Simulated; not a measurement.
The plutonium ion Pu77+, 17 electrons, occupied as [Ne] 3s2 3p5. All-electron calculation, scalar-relativistic Kohn-Sham, SCAN, spin-polarised, spherical densities, finite nucleus; open shells are filled with parallel spins first (spin-orbit coupling, left out, can overturn this in heavy ions); meta-GGA in the generalised Kohn-Sham scheme; Fermi nuclear charge, rms radius 5.8948 fm. Program: a radial shooting solver on a logarithmic mesh with Libxc functionals.

Normalised radial functions P(r) = r R(r), r in bohr:

```
   r/bohr * 2s down, o 3s down, + 3p down (the largest magnitude, 4.42, reaches the edge; | marks zero, & curves that meet)
 0.001257                             +    o   *
 0.001395                             +    o   *
  0.00156                             +    o    *
 0.001731                             +    o     *
 0.001921                             +     o    *
 0.002148                             |+    o     *
 0.002384                             |+    o     *
 0.002645                             |+     o     *
 0.002958                             |+     o     *
 0.003283                             |+     o      *
 0.003672                             |+     o      *
 0.004074                             |+     o       *
 0.004521                             | +    o       *
 0.005056                             | +    o       *
  0.00561                             | +    o       *
 0.006225                             |  +   o       *
 0.006963                             |  +   o      *
 0.007726                             |  +  o       *
 0.008573                             |   + o      *
 0.009589                             |    &     *
  0.01064                             |   o+    *
   0.0119                             |  o  + *
  0.01321                             | o  * +
  0.01465                             o  *    +
  0.01639                            &|       +
  0.01819                         *o  |        +
  0.02018                      * o    |         +
  0.02257                  *   o      |          +
  0.02504               *     o       |          +
  0.02801           *       o         |          +
  0.03108        *         o          |          +
  0.03449     *            o          |          +
  0.03858   *              o          |         +
   0.0428  *               o          |        +
   0.0475  *                 o        |      +
  0.05312   *                  o      |   +
  0.05895    *                     o  |+
  0.06541      *                    + o
  0.07316          *            +     |    o
  0.08118             *      +        |        o
   0.0908                &            |            o
   0.1007              +    *         |               o
   0.1118            +         *      |                 o
    0.125           +            *    |                  o
   0.1387           +              *  |                  o
    0.154            +              * |                o
   0.1722              +             *|              o
   0.1911                 +           *           o
    0.212                    +        *        o
   0.2371                      +      *     o
   0.2631                         +   *   o
   0.2943                          +  * o
   0.3266                            +*o
   0.3624                            +*o
   0.4053                             &
   0.4497                             &
```

2s down: eigenvalue -29846 eV, 1 radial node at r = 0.0161 bohr, <r> = 0.0550 bohr, 90 % of the charge inside 0.0859 bohr. 3s down: eigenvalue -11787.0 eV, 2 radial nodes at r = 0.0150, 0.0651 bohr, <r> = 0.135 bohr, 90 % of the charge inside 0.197 bohr. 3p down: eigenvalue -10628.4 eV, 1 radial node at r = 0.0616 bohr, <r> = 0.137 bohr, 90 % of the charge inside 0.204 bohr.

Time and hardware: the calculation behind this took 0.12 s (wall time) on one thread (processor not recorded).
